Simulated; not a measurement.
Consider the isomerisation: `C[SiH]1CO1` → `C=C[SiH2]O`.

Isolated molecules relaxed with PBE0-D4/def2-TZVP; ΔE leaves out vibrations. CBS: MP2 limit from def2 TZ/QZ plus the TZ coupled-cluster correction, frozen cores. Functionals use def2-TZVPP. B3LYP here is the variant with VWN-RPA as its local correlation; programs differ in this. Each species was taken in one conformer, which may not be the lowest.

```tsv
level	ΔE (kJ/mol)	difference from CCSD(T)/CBS
PBE-D4	-59.4	26.0
revPBE-D4	-62.6	22.8
B97M-V	-68.1	17.3
PBE0-D4	-65.3	20.1
B3LYP-D4	-84.5	0.9
r2SCANh-D4	-68.4	17.0
ωB97X-V	-70.1	15.3
PBE	-58.5	26.9
revPBE	-60.7	24.7
r2SCAN	-66.3	19.1
B3LYP	-83.1	2.3
LC-ωPBE	-58.1	27.3
RPA@PBE/def2-TZVPP	-81.0	4.4
CCSD/def2-SVP	-94.3	-8.9
HF/def2-QZVPP	-114.6	-29.2
MP2/CBS(def2)	-79.9	5.5
CCSD(T)/CBS	-85.4	0
```

Q: What do rigid-rotor, harmonic-oscillator terms from PBE0-D4/def2-TZVP frequencies (298.15 K, 1 bar) make of the CCSD(T)/CBS value? (Best estimate.)

A: The calculation gave: ΔZPE = -6.0 kJ/mol, ΔH = -90.0 kJ/mol, ΔS = 12 J/(mol·K), ΔG = -93.5 kJ/mol.

Largest T1 diagnostic among the species: 0.013.

From BLYP to BHLYP (50 % exact exchange), in def2-TZVPP and without D4, ΔE moves by −11.8 kJ/mol. At CCSD(T), def2-SVP lies −6.9 kJ/mol from the extrapolated value and def2-TZVPP +0.3 kJ/mol. In def2-TZVPP, CCSD(T) changes the Hartree–Fock value by +30.2 kJ/mol (the triples alone add +3.0 kJ/mol) and MP2 changes it by +35.7 kJ/mol.

CCSD(T)/CBS has its own doubt, a few kJ/mol and more with outer-core shells, so smaller differences from it don't rank the levels.

Wall-clock times of runs on species here (10 atoms): LC-wPBE/def2-TZVPP single point, 3 s; CCSD(T)/def2-SVP single point (2 runs), 3.5 to 6.5 s each; B97M-V/def2-TZVPP single point (2 runs), 12 to 19 s each; PBE0-D4/def2-TZVP vibrational analysis (2 runs), 2.3 to 4 min each. They ran on 2 threads of Arm Neoverse V2 (where recorded). Some hosts were shared, so the times are rough. The program was a development build.
